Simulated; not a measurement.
The numbers below are computed, except where a source is named.
All-electron atom: In5+ in [Kr] 4d(3/2: 3, 5/2: 5).

Level of theory: Dirac Kohn-Sham, BLYP, spin-unpolarised, spherical densities, finite nucleus; Fermi nuclear charge, rms radius 4.6156 fm (a radial shooting solver on a logarithmic mesh with Libxc functionals).

Energy parts (hartree):
total: -5876.93705
kinetic: 6175.63717
electron-nucleus: -14149.08415
Hartree: 2254.81163
exchange-correlation: -158.30169

Orbitals (lengths in bohr, moments of r in powers of bohr):
1s1/2: occ. 2; eigenvalue (hartree) -1022.019; <1/r> 51.86; <r> 0.02971; small-component weight 3.23e-02
2s1/2: occ. 2; eigenvalue (hartree) -155.2043; <1/r> 12.00; <r> 0.1281; small-component weight 6.82e-03
2p1/2: occ. 2; eigenvalue (hartree) -144.9313; <1/r> 11.98; <r> 0.1084; small-component weight 6.84e-03
2p3/2: occ. 4; eigenvalue (hartree) -137.1777; <1/r> 11.19; <r> 0.1137; small-component weight 6.54e-03
3s1/2: occ. 2; eigenvalue (hartree) -31.53007; <1/r> 4.228; <r> 0.3483; small-component weight 1.96e-03
3p1/2: occ. 2; eigenvalue (hartree) -27.38395; <1/r> 4.136; <r> 0.3393; small-component weight 1.90e-03
3p3/2: occ. 4; eigenvalue (hartree) -25.98256; <1/r> 3.943; <r> 0.3504; small-component weight 1.82e-03
3d3/2: occ. 4; eigenvalue (hartree) -18.64598; <1/r> 3.787; <r> 0.3221; small-component weight 1.70e-03
3d5/2: occ. 6; eigenvalue (hartree) -18.35863; <1/r> 3.737; <r> 0.3256; small-component weight 1.68e-03
4s1/2: occ. 2; eigenvalue (hartree) -6.88341; <1/r> 1.664; <r> 0.8382; small-component weight 5.30e-04
4p1/2: occ. 2; eigenvalue (hartree) -5.51055; <1/r> 1.553; <r> 0.8843; small-component weight 4.74e-04
4p3/2: occ. 4; eigenvalue (hartree) -5.25508; <1/r> 1.492; <r> 0.9118; small-component weight 4.51e-04
4d3/2: occ. 3; eigenvalue (hartree) -3.08338; <1/r> 1.238; <r> 1.069; small-component weight 3.26e-04
4d5/2: occ. 5; eigenvalue (hartree) -3.04609; <1/r> 1.224; <r> 1.080; small-component weight 3.20e-04

The highest occupied level is 4d5/2 at -82.888 eV. The density falls to 0.001 e/bohr^3 at r = 2.69 bohr. The electron density at the nucleus is 1.748e+05 e/bohr^3.

Cost: the run behind this took 0.1 s (wall time) on one thread (processor not recorded).
